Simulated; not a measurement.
Neutral hassium inside a hard spherical wall (all orbitals vanish at R), configuration held at [Rn] 5f14 6d6 7s2 and not refilled when levels cross. Method: scalar-relativistic Kohn-Sham, PBE, spin-polarised, spherical densities, point nucleus; open shells are filled with parallel spins first (spin-orbit coupling, left out, can overturn this in heavy ions); computed with a radial shooting solver on a logarithmic mesh with Libxc functionals. Eigenvalues in eV for spin up, with the zero of energy where the potential of the charges vanishes at infinity; a dash marks a level that is unbound or too diffuse for the functional's potential to be trusted. A positive occupied level is held by the wall or, in an anion where self-interaction has pushed it up, behind a barrier. The pressure on the wall is -dE/dV.

| R (bohr) | E (hartree) | kinetic (hartree) | e(6p) | e(5f) | e(7s) | e(6d) | e(7p, empty) | e(7d, empty) | pressure (GPa) |
|---|---|---|---|---|---|---|---|---|---|
| free | -42625.0433 | 55473.886 | -47.672 | -42.840 | -8.431 | -5.943 | -1.299 | - | 0 |
| 15 | -42625.0433 | 55473.886 | -47.672 | -42.840 | -8.431 | -5.943 | -1.295 | 1.384 | < 0.0001 |
| 12 | -42625.0433 | 55473.886 | -47.671 | -42.839 | -8.430 | -5.942 | -1.268 | 2.003 | 0.000218 |
| 10 | -42625.0432 | 55473.888 | -47.659 | -42.826 | -8.421 | -5.931 | -1.181 | 2.867 | 0.00447 |
| 4 | -42624.4816 | 55476.988 | -40.760 | -35.326 | -0.976 | 0.576 | 13.260 | 34.581 | 125 |
| 3.5 | -42623.8159 | 55480.070 | -36.588 | -30.535 | 5.385 | 5.151 | 23.917 | 51.781 | 378 |
| 3 | -42622.1876 | 55487.246 | -29.580 | -22.342 | 18.700 | 13.757 | 44.947 | 82.403 | 1320 |
| 2.5 | -42617.6552 | 55506.542 | -15.985 | -6.947 | 49.926 | 32.034 | 90.337 | 142.42 | 5650 |
| 2 | -42602.4710 | 55567.712 | 17.562 | 26.186 | 134.30 | 78.408 | 201.28 | 277.31 | 32300 |
| 1.5 | -42536.4825 | 55810.020 | 133.58 | 113.60 | 407.33 | 231.90 | 529.82 | 647.80 | 282000 |

Cost: 10 timed runs behind this took 0.47 to 0.59 s of wall time each (median 0.51 s), on one thread (processor not recorded).
